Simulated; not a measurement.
All-electron atom: Mo II in [Kr] 4d5.

Calculated with a radial shooting solver on a logarithmic mesh with Libxc functionals: scalar-relativistic Kohn-Sham, exchange-only B88, spin-polarised, spherical densities, point nucleus; open shells are filled with parallel spins first (spin-orbit coupling, left out, can overturn this in heavy ions).

Energy parts (hartree):
total: -4047.02700
kinetic: 4174.79033
electron-nucleus: -9746.88870
Hartree: 1647.04574
exchange: -121.97437

Orbitals (lengths in bohr, moments of r in powers of bohr; <r^-3> diverges for s and p1/2; r(90%) holds 90 % of the orbital's charge):
orbital  occ.  eigenvalue (hartree)  <r^-3>  r(90%)
1s down     1             -728.8046       -  0.0630
1s up       1             -728.8038       -  0.0630
2s up       1             -103.1015       -   0.237
2s down     1             -103.0836       -   0.237
2p up       3             -92.20021    2552   0.218
2p down     3             -92.18698    2553   0.218
3s up       1             -17.69916       -   0.634
3s down     1             -17.68925       -   0.634
3p up       3             -14.12903   424.7   0.651
3p down     3             -14.11786   424.5   0.651
3d up       5              -8.31900   56.38   0.665
3d down     5              -8.30175   56.37   0.664
4s up       1              -2.61139       -    1.62
4s down     1              -2.49954       -    1.61
4p up       3              -1.66772   59.40    1.85
4p down     3              -1.54142   61.70    1.83
4d up       5              -0.39733   3.678    3.07

The highest occupied level is 4d up at -10.812 eV. Spin moment in Bohr magnetons: 5. Summed over all electrons, <r^2> = 39.28 bohr^2, which gives a Langevin (diamagnetic) susceptibility term of -31.1 x 10^-6 cm^3/mol. The density falls to 0.001 e/bohr^3 at r = 4.00 bohr. For comparison, the ionisation energy in NIST's Atomic Spectra Database is 16.2 eV (semi-empirical). In exact Kohn-Sham theory the highest level is minus the ionisation energy, but local and semilocal functionals leave it too shallow, through self-interaction and a potential that decays too fast; potentials with the right tail come closer.

The run behind this took 0.14 s (wall time) on one thread (processor not recorded).
